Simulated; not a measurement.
Values are calculated unless marked as measured or tabulated.
All-electron atom: Ag3+ in [Kr] 4d8.

Code: a radial shooting solver on a logarithmic mesh with Libxc functionals. Model: non-relativistic Kohn-Sham, r2SCAN, spin-polarised, spherical densities, point nucleus; open shells are filled with parallel spins first (spin-orbit coupling, left out, can overturn this in heavy ions); meta-GGA in the generalised Kohn-Sham scheme; relativity is left out, which matters for an element this heavy.

Energy parts (hartree):
part                        energy
total                  -5197.66150
kinetic                 5195.56502
electron-nucleus      -12315.73166
Hartree                 2067.60850
exchange-correlation    -145.10337

Orbitals (lengths in bohr, moments of r in powers of bohr; r(90%) holds 90 % of the orbital's charge):
orbital  occ.  eigenvalue (hartree)     <r^2>  r(90%)      <r^4>
1s down     1             -904.5931  0.001404  0.0576  4.997e-06
1s up       1             -904.5929  0.001404  0.0576  4.997e-06
2s up       1             -132.2123   0.02318   0.216  0.0009158
2s down     1             -132.1884   0.02318   0.216  0.0009157
2p up       3             -123.0136   0.01754   0.195  0.0006059
2p down     3             -122.9965   0.01754   0.195  0.0006058
3s up       1             -25.51384    0.1652   0.559    0.04171
3s down     1             -25.50915    0.1652   0.559    0.04166
3p up       3             -21.78990    0.1610   0.559    0.04159
3p down     3             -21.78205    0.1610   0.559    0.04153
3d up       5             -14.94289    0.1420   0.545    0.03770
3d down     5             -14.92555    0.1420   0.545    0.03762
4s up       1              -4.78100    0.9937    1.36      1.471
4s down     1              -4.70136    0.9928    1.36      1.471
4p up       3              -3.59342     1.143    1.47      2.020
4p down     3              -3.51260     1.144    1.47      2.029
4d up       5              -1.67253     1.779    1.90      5.576
4d down     3              -1.59459     1.814    1.92      5.882

The highest occupied level is 4d down at -43.391 eV. Spin moment in Bohr magnetons: 2. For comparison, the ionisation energy in NIST's Atomic Spectra Database is 49 eV (theoretical). In exact Kohn-Sham theory the highest level is minus the ionisation energy, but local and semilocal functionals leave it too shallow, through self-interaction and a potential that decays too fast; potentials with the right tail come closer. Summed over all electrons, <r^2> = 26.05 bohr^2, which gives a Langevin (diamagnetic) susceptibility term of -20.6 x 10^-6 cm^3/mol. The electron density at the nucleus is 7.281e+04 e/bohr^3.

The run behind this took 0.13 s on one thread (processor not recorded).
